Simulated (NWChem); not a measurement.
```tsv
	SMILES	formula	geometry optimised at
A	C1=C[Si@](O)(Cl)O1	C2H3ClO2Si	B3LYP/6-31G* (spherical d)
B	[SH][Ca][F]	CaHSF	PBE0/def2-SVP
C	C#C/C=C/C#C	C6H4	PBE-D3(BJ)/def2-SVP
D	N[Si@@](O)(F)[SiH3]	Si2NH6OF	PBE-D3(BJ)/def2-SVP
```

Q: Rank by dipole moment, lowest first, as NWChem gives it at TPSS/cc-pVDZ. Flexible species stand in one conformer each, which need not be the lowest.

A: C (0.00 D), D (0.92 D), A (2.84 D), B (4.23 D)
